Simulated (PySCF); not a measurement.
## Computed data sheet: `CC#[N]->[Cu][Br]` (Cu(NCMe)Br)

Compound: Cu(NCMe)Br, C₂H₃BrCuN (singlet state).
Geometry (PBE0-D3(BJ)/def2-SVP, Å), atoms numbered from 1 in this order:
```xyz
8
C2H3BrCuN angstrom
Cu    -0.0120    0.0844   -2.7073
N      0.0150    0.0057   -0.8551
C      0.0269   -0.0279    0.2997
C      0.0376   -0.0728    1.7455
H      0.2946    0.9172    2.1496
H      0.7793   -0.8067    2.0930
H     -0.9555   -0.3641    2.1175
Br    -0.0477    0.1784   -4.9266
```

PBE0-D3(BJ)/def2-SVP geometry optimisation, gas phase (PySCF):

- Point group: C3v
- Rotational constants A, B, C: 155.962, 0.598, 0.598 GHz

**B3LYP/def2-SVPD ground state and vertical TDDFT (core frozen in the response) (PySCF)**

* Dipole moment: 11.31 D
* HOMO energy: -6.19 eV
* LUMO energy: -1.31 eV
* HOMO–LUMO gap: 4.88 eV
* Lowest singlet excitation: 4.04 eV (307 nm, f = 0.000)
* Strongest line among the 15 lowest singlet transitions: S6 at 4.47 eV (277 nm, f = 0.210)
* Lowest triplet excitation (Tamm–Dancoff): 3.90 eV
* Static isotropic polarisability: 83.8 au
* Electronic spatial extent ⟨r²⟩ about the centre of nuclear charge: 1676 bohr²

**B3LYP/pcSseg-1 (pcSseg-2 on Cu) ground state and GIAO shieldings, non-relativistic (PySCF)**

* 13C chemical shifts (computed TMS as zero) by class: 111.3 (C3), 0.9 (C4) ppm
* 1H chemical shifts (computed TMS as zero) by class: 2.22 (H5/H6/H7) ppm

PBE/pcJ-1 Br:pcSseg-1 Cu:pcSseg-1 indirect spin-spin coupling, non-relativistic, gas phase (PySCF):

- Largest of the computed one-bond spin–spin couplings (means over like bonds): 13C–1H +132.3 (C4–H5 and 2 like it), 13C–13C +64.6 (C3–C4), 15N–13C -34.2 (N2–C3) Hz

Monoisotopic mass (most abundant isotopes): 182.8745 u.

The dipole matches unit charges of opposite sign 2.35 Å apart (1 e·Å = 4.8032 D). A dipole of 11.31 D is allowed in C3v, and pure rotational transitions are dipole-allowed. With B = h/(8π²I), that is 505.379 GHz u Å² over I, the principal moments of inertia are 3.24, 845.6 and 845.6 u Å² (most abundant isotopes); the inertial defect Ic − Ia − Ib is -3.2 u Å² (zero for a rigid planar frame, negative otherwise). The principal polarisabilities are 59.7, 59.7 and 131.9 au; their mean is the isotropic value. The polarisability is 12.41 Å³ as a volume (1 au = 0.148185 Å³), or 0.97 au for each of the 86 electrons. The rotational constants are those of a prolate symmetric top. No computed singlet falls in the visible range (750 to 380 nm, 1.65 to 3.26 eV); S1 lies 0.78 eV above its blue end.

The calculation is non-relativistic and has no spin–orbit coupling, an omission that weighs most on bromine.

Time and hardware: 4 timed runs behind this (inputs of 8 atoms) took 38 s to 2.5 min of wall time each, on one thread of Arm Neoverse N1. Of these: B3LYP/pcSseg-1 Cu:pcSseg-2 NMR shielding, 38 s; TDDFT B3LYP/def2-SVPD, 56 s; PBE0-D3(BJ)/def2-SVP geometry optimisation, 2.5 min. This isn't a like-for-like benchmark. The hosts were shared, so the times are rough.
